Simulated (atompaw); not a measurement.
Tc (Z = 43): PAW (atompaw) pseudisation with PBEsol, scalar-relativistic reference atom.

Input for atompaw 4.2.0.5:

```
Tc 43
GGA-PBESOL scalarrelativistic loggrid 1500 logderivrange -7 5 301
5 5 4 0 0 0
5 0 1.75
5 1 0.25
4 2 5
0 0 0
c
c
c
v
v
c
c
v
v
c
v
3
2.05 1.55 2.00 1.45
n
n
y
0.85
n
y
0.35
n
custom rrkj gramschmidtortho sinc
bessel
1.40
2.05
1.95
2.05
2.05
0.45
1.70
PWSCFOUT
UPFDX 0.0125d0 UPFXMIN -7.d0 UPFZMESH 43.d0
END
```

Command:

```bash
atompaw < Tc.input > Tc.log
```

Resulting log (summary file):

```
[... start of the log left out ...]
 PAW parameters:
       lmax =            3
         rc =    2.0644709928851461
        irc =         1075
   rc_shape =    1.5540778889424909
    rc_vloc =    2.0118545383186186
    rc_core =    1.4506829614658474
   Vloc: truncated form - Vps(r)=A.sin(qr)/r for r<rc
   Projector type: RRKJ pseudization + Gram-Schmidt ortho.
   Sinc^2 compensation charge shape zeroed at   1.5541E+00

 Number of basis functions     7
 No.   n  nodes  l      Energy         Cp coeff         Occ
  1    4    3    0   -0.5417024E+01  0.1000000E+01  0.2000000E+01
  2    5    4    0   -0.3918290E+00  0.7495031E+00  0.1750000E+01
  3    4    2    1   -0.3357972E+01  0.1000000E+01  0.6000000E+01
  4    5    3    1   -0.1160181E+00  0.5429048E+00  0.2500000E+00
  5    4    1    2   -0.5169231E+00  0.1000000E+01  0.5000000E+01
  6  999    2    2    0.8500000E+00  0.7369318E+00  0.0000000E+00
  7  999    0    3    0.3500000E+00  0.1000000E+01  0.0000000E+00

 Eigenvalues of overlap operator (in the basis of projectors):
    1       -1.39947087E-01
    2        6.60861122E-02
    3        2.33066477E-01
    4        3.84245692E+00
    5        7.37629821E+00
    6        1.19572371E+01
    7        1.36998472E+01

The overlap operator has at least one negative eigenvalue!
It might be not positive definite...
Program is stopping.
This probably means that your projectors are too similar
or that your PAW basis is incomplete.
Advice: try to change your input parameters (f.i. : reference energies).
```

The run stopped because the overlap operator built from these waves and projectors is not positive definite.

The run took about 2.2 s on one core of a shared server CPU.
